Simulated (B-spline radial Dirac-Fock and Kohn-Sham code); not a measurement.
How the binding energies of Db⁺ add up

System: the Db⁺ ion in the configuration 1s2 2s2 2p6 3s2 3p6 3d10 4s2 4p6 4d10 4f14 5s2 5p6 5d10 5f14 6s2 6p6 6d2 7s2 (predicted ground configuration); nuclear rms radius 5.9599 fm (A = 268).

Model: multi-electron Dirac-Fock with separately optimised hole states, Breit and Lamb-shift corrections added in first order. Program: a radial B-spline solver. Correlation energy is missing from these numbers. Energies are counted from the vacuum level.

All terms are in eV, carry their sign (relaxation lowers the binding energy) and add up to the binding energy; ⟨r⟩ is the mean radius of the orbital in the initial state.

| subshell | −ε (Koopmans) | relaxation | Breit | self-energy | vacuum polarisation | binding energy | ⟨r⟩ (bohr) |
| --- | --- | --- | --- | --- | --- | --- | --- |
| K | 162048.2 | -122.05 | -771.59 | -600.29 | 186.02 | 160740.3 | 0.011 |
| L1 | 32153.2 | -73.72 | -103.41 | -108.61 | 33.40 | 31900.8 | 0.045 |
| L2 | 31146.8 | -80.84 | -172.03 | -18.20 | 6.47 | 30882.2 | 0.036 |
| L3 | 23569.1 | -71.26 | -80.35 | -10.03 | -0.91 | 23406.5 | 0.048 |
| M1 | 8554.8 | -43.75 | -21.74 | -25.41 | 8.00 | 8471.9 | 0.119 |
| M2 | 8088.5 | -45.82 | -36.31 | -4.97 | 1.73 | 8003.1 | 0.111 |
| M3 | 6269.1 | -40.53 | -15.87 | -2.85 | -0.29 | 6209.5 | 0.133 |
| M4 | 5555.1 | -44.85 | -15.14 | 1.38 | -0.33 | 5496.2 | 0.114 |
| M5 | 5222.3 | -43.26 | -10.08 | 0.59 | -0.30 | 5169.3 | 0.120 |
| N1 | 2404.6 | -22.88 | -5.44 | -7.09 | 2.25 | 2371.4 | 0.257 |
| N2 | 2183.4 | -23.26 | -9.19 | -1.26 | 0.47 | 2150.2 | 0.253 |
| N3 | 1673.5 | -20.44 | -3.39 | -0.69 | -0.11 | 1648.9 | 0.293 |
| N4 | 1329.2 | -21.04 | -2.84 | 0.44 | -0.11 | 1305.6 | 0.285 |
| N5 | 1241.1 | -20.28 | -1.55 | 0.23 | -0.10 | 1219.4 | 0.297 |
| N6 | 788.2 | -21.69 | -0.40 | 0.43 | -0.09 | 766.4 | 0.277 |
| N7 | 763.3 | -21.28 | 0.18 | 0.34 | -0.08 | 742.5 | 0.283 |
| O1 | 602.7 | -10.86 | -1.35 | -1.94 | 0.62 | 589.2 | 0.520 |
| O2 | 506.6 | -10.57 | -2.24 | -0.29 | 0.12 | 493.6 | 0.533 |
| O3 | 370.3 | -8.80 | -0.66 | -0.13 | -0.04 | 360.7 | 0.613 |
| O4 | 228.6 | -8.00 | -0.42 | 0.15 | -0.04 | 220.3 | 0.664 |
| O5 | 208.2 | -7.52 | -0.13 | 0.10 | -0.03 | 200.6 | 0.690 |
| O6 | 44.95 | -5.53 | 0.12 | 0.10 | -0.02 | 39.62 | 0.878 |
| O7 | 41.39 | -5.28 | 0.20 | 0.09 | -0.02 | 36.38 | 0.903 |
| P1 | 107.1 | -3.18 | -0.25 | -0.40 | 0.13 | 103.4 | 1.124 |
| P2 | 73.81 | -2.87 | -0.38 | -0.03 | 0.02 | 70.55 | 1.224 |
| P3 | 48.70 | -1.93 | -0.06 | 0.01 | -0.02 | 46.69 | 1.485 |
| P4,5 | 14.82 | -0.74 | 0.01 | 0.03 | -0.01 | 14.11 | 2.310 |
| Q1 | 15.32 | -0.30 | -0.02 | -0.04 | 0.01 | 14.96 | 3.011 |

For the deepest level, K (1s), the Breit terms make up -0.480 % of the binding energy, QED -0.258 % and orbital relaxation -0.076 %.

Spin-orbit splittings: 2p 7475.7 eV, 3p 1793.6 eV, 3d 326.9 eV, 4p 501.3 eV, 4d 86.19 eV, 4f 23.95 eV, 5p 132.9 eV, 5d 19.73 eV.

Going to the tabulated ground configuration of the next ion removes an electron from Q1 (7s), computed at 14.96 eV. NIST lists 14 ± 1.6 eV as the ionisation energy of this species (theoretical), -0.96 eV from the computed value, within the stated uncertainty.
